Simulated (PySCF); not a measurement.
Isomers of C7H13NOSi.

All values: PBE0/pcSseg-1 (PySCF) at GFN2-xTB geometries, gas phase, one conformer each.

(1) Rank by LUMO energy, lowest first.
A. `[CH3:1][CH2:2][Si@H:3]1[C:4](=[O:5])[CH:6]=[C:7]1[N:8]([CH3:9])[CH3:10]` with C1–C2–Si3–C4 -36°
B. `[CH3:1][SiH2:2][C@@H:3]([CH2:4][C:5]#[N:6])[O:7][CH:8]1[CH2:9][CH2:10]1` with C1–Si2–C3–C4 -59°, Si2–C3–C4–C5 -166°, Si2–C3–O7–C8 167°, C3–O7–C8–C9 172°
C. `[CH3:1]/[N:2]=[CH:3]/[C@@:4]1([SiH3:5])[CH2:6][C@@H:7]1[C:8]([CH3:9])=[O:10]` with N2–C3–C4–Si5 159°, C6–C7–C8–C9 131°
D. `[CH3:1][CH2:2][Si@H:3]([CH3:4])/[CH:5]=[C:6](\[C:7]#[N:8])[O:9][CH3:10]` with C1–C2–Si3–C4 174°, C2–Si3–C5–C6 59°, C5–C6–O9–C10 180°
E. `[CH3:1][C@@H:2]([SiH3:3])[C@:4]([CH3:5])([CH:6]=[O:7])[CH2:8][C:9]#[N:10]` with C1–C2–C4–C5 -51°, C2–C4–C6–O7 24°, C2–C4–C8–C9 62°
F. `[CH2:1]=[C:2]([CH3:3])[CH2:4][C:5](=[O:6])[C:7](=[CH2:8])[SiH2:9][NH2:10]` with C1–C2–C4–C5 105°, C2–C4–C5–O6 5°, C4–C5–C7–C8 -60°, C5–C7–Si9–N10 -11°, C7–Si9–N10–H 43° and -179°

(2) Rank by dipole moment, lowest first.
A. `[CH2:1]=[C:2]([SiH2:3][NH2:4])[C:5](=[O:6])[CH2:7][CH:8]1[CH2:9][CH2:10]1` with C1–C2–Si3–N4 13°, C2–Si3–N4–H -172° and 53°, C1–C2–C5–O6 155°, C2–C5–C7–C8 -165°, C5–C7–C8–C9 167°
B. `[N:1]#[C:2][CH2:3][C@H:4]1[CH2:5][SiH2:6][CH2:7][CH2:8][CH2:9][O:10]1` with C2–C3–C4–C5 63°, C3–C4–C5–Si6 159°, C4–C5–Si6–C7 -79°, C5–Si6–C7–C8 64°, Si6–C7–C8–C9 -49°
C. `[CH3:1]/[CH:2]=[C:3](/[C:4]#[N:5])[O:6][SiH2:7][CH:8]([CH3:9])[CH3:10]` with C2–C3–O6–Si7 180°, C3–O6–Si7–C8 180°, O6–Si7–C8–C9 62°
D. `[CH3:1]/[N:2]=[CH:3]/[C@@:4]1([SiH3:5])[CH2:6][C@@H:7]1[C:8]([CH3:9])=[O:10]` with N2–C3–C4–Si5 159°, C6–C7–C8–C9 131°
E. `[CH3:1][C:2](=[O:3])[NH:4][CH2:5]/[C:6]([CH3:7])=[C:8]1\[CH2:9][SiH2:10]1` with C1–C2–N4–C5 -176°, C2–N4–C5–C6 112°, N4–C5–C6–C7 -79°
F. `[CH:1]1=[CH:2][Si@@H:3]([NH:4][CH:5]2[CH2:6][CH2:7][CH2:8]2)[O:9][CH2:10]1` with C2–Si3–N4–C5 -82°, Si3–N4–C5–C6 -163°, C1–C2–Si3–N4 -117°, N4–C5–C6–C7 -133°, C5–C6–C7–C8 11°, C6–C7–C8–C5 -11°

(3) Rank by the highest Hirshfeld charge on any atom, highest value first.
A. `[CH3:1]/[CH:2]=[C:3](/[C:4]#[N:5])[O:6][SiH2:7][CH:8]([CH3:9])[CH3:10]` with C2–C3–O6–Si7 180°, C3–O6–Si7–C8 180°, O6–Si7–C8–C9 62°
B. `[CH3:1][C@@H:2]([SiH3:3])[C@:4]([CH3:5])([CH:6]=[O:7])[CH2:8][C:9]#[N:10]` with C1–C2–C4–C5 -51°, C2–C4–C6–O7 24°, C2–C4–C8–C9 62°
C. `[CH3:1][CH2:2][Si@H:3]([CH3:4])/[CH:5]=[C:6](\[C:7]#[N:8])[O:9][CH3:10]` with C1–C2–Si3–C4 174°, C2–Si3–C5–C6 59°, C5–C6–O9–C10 180°
D. `[CH3:1][SiH2:2][c:3]1[cH:4][cH:5][c:6]([N:7]([CH3:8])[CH3:9])[o:10]1` with C1–Si2–C3–C4 5°
E. `[CH3:1][SiH2:2][C@@H:3]([CH2:4][C:5]#[N:6])[O:7][CH:8]1[CH2:9][CH2:10]1` with C1–Si2–C3–C4 -59°, Si2–C3–C4–C5 -166°, Si2–C3–O7–C8 167°, C3–O7–C8–C9 172°
F. `[CH3:1][C:2](=[O:3])[NH:4][CH2:5]/[C:6]([CH3:7])=[C:8]1\[CH2:9][SiH2:10]1` with C1–C2–N4–C5 -176°, C2–N4–C5–C6 112°, N4–C5–C6–C7 -79°

Answers

(1) D (-1.59 eV), E (-1.45 eV), F (-1.28 eV), C (-0.85 eV), A (-0.34 eV), B (0.53 eV).

(2) F (1.70 D), D (2.81 D), A (3.14 D), E (3.57 D), C (3.75 D), B (4.16 D).

(3) A (+0.399 e), C (+0.371 e), E (+0.346 e), D (+0.328 e), F (+0.304 e), B (+0.275 e).

All values together:

```
                            SMILES  μ (D)  HOMO (eV)  LUMO (eV)  lowest IAO charge (e)  highest IAO charge (e)  lowest Hirshfeld charge (e)  highest Hirshfeld charge (e)
C/N=C/[C@@]1([SiH3])C[C@@H]1C(C)=O   2.81      -7.24      -0.85             -0.469 (C)             +0.627 (Si)                   -0.180 (O)                   +0.272 (Si)
             C[SiH2]c1ccc(N(C)C)o1   1.90      -5.28       0.40             -0.718 (C)             +0.778 (Si)                   -0.210 (C)                   +0.328 (Si)
         CC(=O)NC/C(C)=C1\C[SiH2]1   3.57      -6.99      -0.41             -0.535 (C)             +0.636 (Si)                   -0.293 (O)                   +0.304 (Si)
           C=C([SiH2]N)C(=O)CC1CC1   3.14      -7.20      -1.67             -0.849 (N)             +0.897 (Si)                   -0.320 (N)                   +0.348 (Si)
            N#CC[C@H]1C[SiH2]CCCO1   4.16      -7.90       0.65             -0.567 (C)             +0.750 (Si)                   -0.230 (N)                   +0.332 (Si)
   C[C@@H]([SiH3])[C@](C)(C=O)CC#N   5.10      -7.92      -1.45             -0.414 (C)             +0.603 (Si)                   -0.218 (N)                   +0.275 (Si)
           CC[Si@H]1C(=O)C=C1N(C)C   6.63      -5.84      -0.34             -0.532 (C)             +0.763 (Si)                   -0.293 (O)                   +0.339 (Si)
           C1=C[Si@@H](NC2CCC2)OC1   1.70      -6.62      -0.04             -0.668 (N)             +1.216 (Si)                   -0.239 (N)                   +0.423 (Si)
           C/C=C(/C#N)O[SiH2]C(C)C   3.75      -7.19      -1.04             -0.584 (O)             +0.986 (Si)                   -0.206 (N)                   +0.399 (Si)
         C[SiH2][C@@H](CC#N)OC1CC1   3.07      -7.26       0.53             -0.716 (C)             +0.778 (Si)                   -0.229 (N)                   +0.346 (Si)
          C=C(C)CC(=O)C(=C)[SiH2]N   1.52      -6.98      -1.28             -0.846 (N)             +0.909 (Si)                   -0.319 (N)                   +0.367 (Si)
           CC[Si@H](C)/C=C(\C#N)OC   1.66      -7.13      -1.59             -0.717 (C)             +0.909 (Si)                   -0.216 (C)                   +0.371 (Si)
```

Conformers: `[CH3:1]/[N:2]=[CH:3]/[C@@:4]1([SiH3:5])[CH2:6][C@@H:7]1[C:8]([CH3:9])=[O:10]` with N2–C3–C4–Si5 159°, C6–C7–C8–C9 131°; `[CH3:1][SiH2:2][c:3]1[cH:4][cH:5][c:6]([N:7]([CH3:8])[CH3:9])[o:10]1` with C1–Si2–C3–C4 5°; `[CH3:1][C:2](=[O:3])[NH:4][CH2:5]/[C:6]([CH3:7])=[C:8]1\[CH2:9][SiH2:10]1` with C1–C2–N4–C5 -176°, C2–N4–C5–C6 112°, N4–C5–C6–C7 -79°; `[CH2:1]=[C:2]([SiH2:3][NH2:4])[C:5](=[O:6])[CH2:7][CH:8]1[CH2:9][CH2:10]1` with C1–C2–Si3–N4 13°, C2–Si3–N4–H -172° and 53°, C1–C2–C5–O6 155°, C2–C5–C7–C8 -165°, C5–C7–C8–C9 167°; `[N:1]#[C:2][CH2:3][C@H:4]1[CH2:5][SiH2:6][CH2:7][CH2:8][CH2:9][O:10]1` with C2–C3–C4–C5 63°, C3–C4–C5–Si6 159°, C4–C5–Si6–C7 -79°, C5–Si6–C7–C8 64°, Si6–C7–C8–C9 -49°; `[CH3:1][C@@H:2]([SiH3:3])[C@:4]([CH3:5])([CH:6]=[O:7])[CH2:8][C:9]#[N:10]` with C1–C2–C4–C5 -51°, C2–C4–C6–O7 24°, C2–C4–C8–C9 62°; `[CH3:1][CH2:2][Si@H:3]1[C:4](=[O:5])[CH:6]=[C:7]1[N:8]([CH3:9])[CH3:10]` with C1–C2–Si3–C4 -36°; `[CH:1]1=[CH:2][Si@@H:3]([NH:4][CH:5]2[CH2:6][CH2:7][CH2:8]2)[O:9][CH2:10]1` with C2–Si3–N4–C5 -82°, Si3–N4–C5–C6 -163°, C1–C2–Si3–N4 -117°, N4–C5–C6–C7 -133°, C5–C6–C7–C8 11°, C6–C7–C8–C5 -11°; `[CH3:1]/[CH:2]=[C:3](/[C:4]#[N:5])[O:6][SiH2:7][CH:8]([CH3:9])[CH3:10]` with C2–C3–O6–Si7 180°, C3–O6–Si7–C8 180°, O6–Si7–C8–C9 62°; `[CH3:1][SiH2:2][C@@H:3]([CH2:4][C:5]#[N:6])[O:7][CH:8]1[CH2:9][CH2:10]1` with C1–Si2–C3–C4 -59°, Si2–C3–C4–C5 -166°, Si2–C3–O7–C8 167°, C3–O7–C8–C9 172°; `[CH2:1]=[C:2]([CH3:3])[CH2:4][C:5](=[O:6])[C:7](=[CH2:8])[SiH2:9][NH2:10]` with C1–C2–C4–C5 105°, C2–C4–C5–O6 5°, C4–C5–C7–C8 -60°, C5–C7–Si9–N10 -11°, C7–Si9–N10–H 43° and -179°; `[CH3:1][CH2:2][Si@H:3]([CH3:4])/[CH:5]=[C:6](\[C:7]#[N:8])[O:9][CH3:10]` with C1–C2–Si3–C4 174°, C2–Si3–C5–C6 59°, C5–C6–O9–C10 180°.

Timing: 12 timed runs behind this (PBE0/pcSseg-1 NMR shielding; inputs of 23 atoms) needed 61 s to 3.2 min of wall time each (median 1.8 min), on one thread of various Arm Neoverse and Intel Xeon processors. The hosts were shared with other jobs.
